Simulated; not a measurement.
Ionisation ladder of francium, from Fr LIII to Fr LVIII. Each ion is in the ground configuration listed by NIST, and IE = E(next ion) - E(this ion). All-electron calculation, scalar-relativistic Kohn-Sham, PBE, spin-polarised, spherical densities, point nucleus; open shells are filled with parallel spins first (spin-orbit coupling, left out, can overturn this in heavy ions). Program: a radial shooting solver on a logarithmic mesh with Libxc functionals.

[
 {"species": "Fr LIII", "configuration": "[Ar] 3d10 4s2 4p5", "IE, Delta-SCF (eV)": "3181.2", "-e(HOMO) (eV)": "3149.9", "HOMO": "4p down", "<r> HOMO (bohr)": "0.328", "IE, NIST (eV)": "3115", "kind": "theory", "error (eV)": "+66.2"},
 {"species": "Fr LIV", "configuration": "[Ar] 3d10 4s2 4p4", "IE, Delta-SCF (eV)": "3247.7", "-e(HOMO) (eV)": "3216.8", "HOMO": "4p down", "<r> HOMO (bohr)": "0.326", "IE, NIST (eV)": "3190", "kind": "theory", "error (eV)": "+57.7"},
 {"species": "Fr LV", "configuration": "[Ar] 3d10 4s2 4p3", "IE, Delta-SCF (eV)": "3333.7", "-e(HOMO) (eV)": "3301.4", "HOMO": "4p up", "<r> HOMO (bohr)": "0.325", "IE, NIST (eV)": "3257", "kind": "theory", "error (eV)": "+76.7"},
 {"species": "Fr LVI", "configuration": "[Ar] 3d10 4s2 4p2", "IE, Delta-SCF (eV)": "3402.3", "-e(HOMO) (eV)": "3370.2", "HOMO": "4p up", "<r> HOMO (bohr)": "0.323", "IE, NIST (eV)": "3556", "kind": "theory", "error (eV)": "-153.7"},
 {"species": "Fr LVII", "configuration": "[Ar] 3d10 4s2 4p1", "IE, Delta-SCF (eV)": "3470.0", "-e(HOMO) (eV)": "3438.4", "HOMO": "4p up", "<r> HOMO (bohr)": "0.322", "IE, NIST (eV)": "3635", "kind": "theory", "error (eV)": "-165.0"},
 {"species": "Fr LVIII", "configuration": "[Ar] 3d10 4s2", "IE, Delta-SCF (eV)": "3849.2", "-e(HOMO) (eV)": "3816.2", "HOMO": "4s", "<r> HOMO (bohr)": "0.310", "IE, NIST (eV)": "3828", "kind": "theory", "error (eV)": "+21.2"}
]

Reference values: NIST Atomic Spectra Database (exp. = measured, semi-emp. = semi-empirical, theory = theoretical value adopted there). The ionisation energy per charge of the ion left behind rises most, in proportion, at Fr LVIII ([Ar] 3d10 4s2), from 60.878 to 66.366 eV. Open shells are spherical and high-spin; term and fine-structure splittings are not resolved. Spin-orbit splitting is averaged out at the scalar-relativistic level.

Cost: 7 timed runs behind this took 0.16 to 2.9 s of wall time each (median 0.18 s), on one thread (processor not recorded).
